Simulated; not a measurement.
Reactions of C2H7AlFN, SMILES `C[N](C)[AlH][F]`.

Isolated molecules relaxed with PBE0-D4/def2-TZVP; ΔE leaves out vibrations. CCSD(T)/CBS adds triple-zeta CCSD(T) − MP2 to the extrapolated MP2 energy (def2 sets, frozen cores). This one scheme is used for every species, atoms too. DFT in def2-TZVPP. No spin–orbit coupling; open shells (•) take unrestricted orbitals. Spin–orbit coupling would lower the free atoms: a little for Al, C, F. Bonds to Br are less sure, by a few kJ/mol each and by 10 to 20 or more in all where they break to atoms, as the def2 sets lack core-valence functions. Scalar relativity is left out up to krypton. One conformer a species, not always the lowest. Close contacts that the SMILES don't draw, and that count in the energies: Al···F 1.96 Å in `FC[S][AlH][F]`.

```
                                                          reaction  CCSD(T)/CBS(def2) (kcal/mol)
               `C[N](C)[AlH][F]` + NH₃ → `C[N](C)[AlH][NH2]` + H–F                             ?
`C[N](C)[AlH][F]` + `OCN[SiH3]` → `[F][AlH][NH][SiH3]` + `CN(C)CO`                          -7.9
               `C[N](C)[AlH][F]` + `FCS` → `FC[S][AlH][F]` + `CNC`                          -8.2
                `C[N](C)[AlH][F]` + H₂S → `C[N](C)[AlH][SH]` + H–F                          17.4
                  `C[N](C)[AlH][F]` + HBr → `[F][AlH][Br]` + `CNC`                         -16.6
                          `C[N](C)[AlH][F]` → `[F][AlH2]` + `C=NC`                          49.5
                   `C[N](C)[AlH][F]` → Al• + 2 C• + F• + 7 H• + N•                        1067.3
        `C[N](C)[AlH][F]` + `CC(C)N` → `CC(C)[NH][AlH][F]` + `CNC`                             ?
                    `C[N](C)[AlH][F]` + H₂ → `C[N](C)[AlH2]` + H–F                             ?
               `C[N](C)[AlH][F]` + `CF` → `F[CH2][AlH][F]` + `CNC`                          29.7
```

Fill in the missing values. (Estimate.)

The program gave: `C[N](C)[AlH][F]` + NH₃ → `C[N](C)[AlH][NH2]` + H–F: +24.4 kcal/mol; `C[N](C)[AlH][F]` + `CC(C)N` → `CC(C)[NH][AlH][F]` + `CNC`: -0.2 kcal/mol; `C[N](C)[AlH][F]` + H₂ → `C[N](C)[AlH2]` + H–F: +40.3 kcal/mol.

Largest T1 diagnostic: 0.018, for Al•.

Wall-clock times of runs on species here (2 to 15 atoms): PBE0-D4/def2-TZVPP single point (22 runs), 0.05 to 22 s each on 2 to 4 threads, plus one NVIDIA H100 GPU for 2 of the runs; PBE0-D4/def2-TZVP relaxation (22 runs), 0.15 to 54 s each on 2 to 4 threads, plus one NVIDIA H100 GPU for 2 of the runs; CCSD(T)/def2-TZVPP single point (22 runs), 0.1 s to 6.4 min each on 2 to 4 threads, plus one NVIDIA H100 GPU for 3 of the runs; PBE0-D4/def2-TZVP vibrational analysis (20 runs), 0.15 s to 5.2 min each on 2 to 4 threads. They ran on various AMD EPYC, Arm Neoverse and Intel Xeon processors (where recorded). Some hosts and some GPUs were shared, and the program was a development build.
